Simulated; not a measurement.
Molecule: CH$_{2}$Cl$_{6}$GeSi, charge 0, multiplicity 1. 
Coordinates optimised at B3LYP-D3(BJ)/def2-TZVP:
```xyz
11

Cl     1.5200    -1.4566     2.0625
Si     1.7745    -0.3644     0.3593
Cl     3.5569    -0.8884    -0.4974
Cl     1.8225     1.6214     0.8216
C      0.4090    -0.7272    -0.8439
Ge    -1.3282     0.0960    -0.5148
Cl    -2.8504    -1.0377    -1.5287
Cl    -1.3674     2.0965    -1.2929
Cl    -1.8436     0.1700     1.5659
H      0.7092    -0.3900    -1.8380
H      0.2491    -1.8061    -0.8846
```
Charge 0, spin multiplicity 1.

Basis-set convergence of Hartree-Fock and CCSD correlation energies (hartree) with the program. Correlated levels leave the core frozen unless marked. No spin-orbit coupling. The frozen core is the preceding noble-gas configuration, with the filled d and f shells of earlier blocks. No relativistic terms.

| basis | functions | E(HF) | E(corr, CCSD) |
|---|---|---|---|
| def2-SVP | 182 | -5159.39998 | -1.19224 |
| def2-TZVPP | 401 | [?] | [?] |

### Question
Fill in the missing entries.

### Answer

- def2-TZVPP, E(HF): -5160.76598
- def2-TZVPP, E(corr, CCSD): -1.62143
